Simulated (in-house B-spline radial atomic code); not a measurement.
Configurations of the actinium ion Ac⁺, with energies counted from [Rn] 7s2. All numbers are computed (Dirac-Hartree-Fock, average of configuration; Fermi nucleus of rms radius 5.66974 fm) with an all-electron radial atomic-structure program (B-spline basis), not measured. Energies include first-order Breit, QED and recoil terms.

Occupations are held fixed; configurations that lie above the ionisation limit could autoionise.

```csv
configuration,E - E(ref) (eV),highest orbital,its <r> (bohr)
[Rn] 7s1 (7f5/2)1,8.4901,7f5/2,16.74
[Xe] 4f14 5d10 6s2 (6p1/2)1 (6p3/2)4 7s2 (9p3/2)1,34.266,9p3/2,16.66
[Xe] 4f14 5d10 6s2 (6p1/2)1 (6p3/2)4 7s2 (10g7/2)1,36.139,10g7/2,69.67
[Xe] 4f14 (5d3/2)4 (5d5/2)5 6s2 6p6 7s2 (7f7/2)1,91.186,7f7/2,15.78
[Kr] 4d10 4f14 5s2 (5p1/2)2 (5p3/2)3 5d10 6s2 6p6 7s2 (10g7/2)1,190.46,10g7/2,69.69
```

(1) Order these further configurations by energy, lowest first.
A. [Xe] 4f14 5d10 6s1 6p6 7s2 (11g9/2)1
B. [Kr] 4d10 4f14 5s2 (5p1/2)1 (5p3/2)4 5d10 6s2 6p6 7s2 11s1
C. [Xe] 4f14 (5d3/2)4 (5d5/2)5 6s2 6p6 (6g7/2)1 7s2
D. [Rn] 7s1 (7d3/2)1
E. [Xe] 4f14 5d10 6s1 6p6 7s2 (11p1/2)1

(2) How far above the reference does [Xe] 4f14 (5d3/2)4 (5d5/2)5 6s2 6p6 7s2 (7g9/2)1 lie?

Answers

(1) D (6.2939 eV), E (54.632 eV), A (55.408 eV), C (91.841 eV), B (232.1 eV).

(2) 92.243 eV; its least bound orbital is 7g9/2 with <r> = 31.55 bohr.

Run times: 12 timed runs behind this needed 2.2 to 11 s of wall time each (median 5.4 s), on one thread (processor not recorded).
